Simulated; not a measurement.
Two isomers of C2H5NSi: A = `[SiH3]C1=NC1`, B = `C=C1N[SiH2]1`.

Calculated with an electronic-structure code (gas phase, PBE0-D4/def2-TZVP geometries, no zero-point term in ΔE). CBS: MP2 limit from def2 TZ/QZ plus the TZ coupled-cluster correction, frozen cores. DFT in def2-TZVPP. B3LYP here is the variant with VWN-RPA as its local correlation; programs differ in this.

Question: Which isomer does CCSD(T)/CBS put lower? Give the gap. (An estimate is asked.)

Answer: the program gave: B, by 11.8 kcal/mol.

Question: Give E(B) − E(A) in kcal/mol with CCSD(T)/def2-SVP, B3LYP-D4, PBE-D4, HF/def2-TZVPP, BLYP-D4, ωB97M-V, B2PLYP. (Best estimate.)

Answer: the program gave: CCSD(T)/def2-SVP -4.5, B3LYP-D4 -13.5, PBE-D4 -14.0, HF/def2-TZVPP -8.7, BLYP-D4 -13.1, ωB97M-V -12.6, B2PLYP -12.1. None reverses the order clearly.

Question: Does the order hold for the free energy at 298.15 K (harmonic terms from PBE0-D4)? (An estimate is asked.)

Answer: The calculation gave: Yes: G(B) − G(A) = -9.6 kcal/mol.

Largest T1 diagnostic: 0.014.

At CCSD(T), def2-SVP lies +7.3 kcal/mol from the extrapolated value and def2-TZVPP +1.9 kcal/mol. Leaving LDA and LC-ωPBE aside and taking each functional with its dispersion term where it has one, the values, not all of them listed here, spread over 4.1 kcal/mol, from r2SCAN0-D4 to ωB97X-V. LDA lies −6.1 kcal/mol from PBE without D4.

Wall-clock times of runs on species here (9 atoms): BLYP-D4/def2-TZVPP single point (2 runs), 1.2 to 2.1 s each; PBE0-D4/def2-TZVPP single point (2 runs), 1.7 to 3.4 s each; B97M-V/def2-TZVPP single point (2 runs), 4.2 to 10 s each; PBE0-D4/def2-TZVP vibrational analysis (2 runs), 68 s to 2 min each. They ran on 2 threads of Arm Neoverse V1 or Intel Xeon 6975P-C. The hosts were shared, and the program was a development build.
